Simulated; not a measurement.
PBE against PBE0 for C3H9SeSi (SMILES C[Si](C)(C)[Se]), multiplicity 2. Each level is taken at its own relaxed geometries (where no basis is named, def2-TZVP; DFT functionals carry a dispersion term only where D3 is named).

The structure compared is the lowest at PBE0 among those that both levels reach and that pass the checks made (modes over 15 cm⁻¹, clear bonding, no singlet with degenerate open orbitals and, where defined, T1 under 0.022 for singlets or 0.03 for open shells and <S²> within 0.1 of the pure value). Its geometry at PBE0:

```xyz
14

C     -0.4862     1.6460    -0.4969
Si     0.0903     0.1072     0.3983
C      1.6315    -0.5963    -0.4069
C     -1.2802    -1.1662     0.4402
Se     0.7387     0.6357     2.5326
H     -0.7836     1.4015    -1.5216
H     -1.3471     2.0946     0.0044
H      0.3078     2.3944    -0.5369
H      1.9837    -1.4881     0.1150
H      1.4004    -0.8756    -1.4398
H      2.4416     0.1353    -0.4265
H     -1.5832    -1.4332    -0.5771
H     -2.1596    -0.7820     0.9624
H     -0.9539    -2.0734     0.9528
```
Charge 0, spin multiplicity 2.

| quantity | PBE | PBE0 | PBE − PBE0 |
|---|---|---|---|
| mean C–H bond (Å) | 1.100 | 1.093 | +0.007 |
| mean C–Si bond (Å) | 1.887 | 1.873 | +0.014 |
| mean Si–Se bond (Å) | 2.299 | 2.292 | +0.007 |
| highest mode (cm⁻¹) | 3070 | 3147 | -77 |
| harmonic zero-point energy (kcal/mol) | 67.85 | 69.84 | -2.00 |

The ab initio and DFT runs are unrestricted. Only some starts were tried; other isomers or loose complexes may lie lower. Modes are matched by rank, not by symmetry. 

PBE0 is itself an approximate functional, so these are differences between two approximations. Differences are taken before rounding.
Like structures have the same bonds, angles within 12° and torsions within 30°; open shells and d-metal species must also agree within 0.045 Å and 12 % in the top mode, and such a diatomic may not be both longer by over 0.015 Å and stiffer by over 3 % at one level, to screen out the grossest mismatches of electronic state.
Bonds are judged by distance (1.2 times the sum of covalent radii, 1.32 for bridging hydrogen, 1.5 where pieces are held stiffly; atoms across a flat four-ring of two O, N, S or halogen bridges, and doubly bridged s-block atoms, are not joined).
